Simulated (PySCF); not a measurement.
## Substituent effects on chemical shifts

Parent skeleton `[CH2:1]=[N:2][SiH2:3][PH2:4]`; one hydrogen on atom 1 is replaced by X. Hydrogens on one atom are averaged.

[PySCF 2.14: structure optimised with GFN2-xTB; σ from GIAO-PBE0/pcSseg-1; isolated molecule; non-relativistic Hamiltonian; rapidly exchanging positions averaged; one conformer]

Scale: ¹³C, ²⁹Si, ¹H vs TMS; ¹⁵N vs NH3; ³¹P vs H3PO4 (reference shieldings calculated alike).

Parent (X = H): C1 172.8, N2 422.9, Si3 -39.4, P4 -293.8, H(C1) 8.71, H(Si3) 5.59, H(P4) 1.02 ppm. Effects are Δδ = δ(X) − δ(H), positive for deshielding.

Question: Order these by the shift of N2, most shielded first.
A. X = N-pyrrolyl
B. X = propynyl
C. X = CH=NH
D. X = nPr
E. X = iPr
F. X = tBu

Answer: A (-157.3 ppm), F (-60.7 ppm), E (-55.7 ppm), D (-48.6 ppm), B (-13.7 ppm), C (-1.5 ppm).

Question: Order these by the shift of P4, most shielded first.
A. X = nPr
B. X = CH=NH
C. X = N-pyrrolyl
D. X = propynyl
E. X = iPr
F. X = CH2SiH3

Answer: C (-10.4 ppm), A (-4.6 ppm), E (+0.6 ppm), F (+3.5 ppm), D (+20.3 ppm), B (+32.2 ppm).

Question: Order these by the shift of Si3, most shielded first.
A. X = tBu
B. X = iPr
C. X = propynyl
D. X = N-pyrrolyl

Answer: A (-15.8 ppm), D (-13.1 ppm), C (-11.5 ppm), B (-4.7 ppm).

Experimental scales use liquid or dissolved standards, which lie at an offset from isolated NH3 (liquid NH3: subtract about 20 ppm) and H3PO4. Unscaled 15N shifts of sp2 nitrogen come out 20 to 40 ppm too high even then.

Time and hardware: 8 timed runs behind this (PBE0/pcSseg-1 NMR shielding; inputs of 10 to 22 atoms) took 14 to 55 s of wall time each (median 38 s), on one thread of various Arm Neoverse and Intel Xeon processors. The hosts were shared with other jobs, which can slow a run.
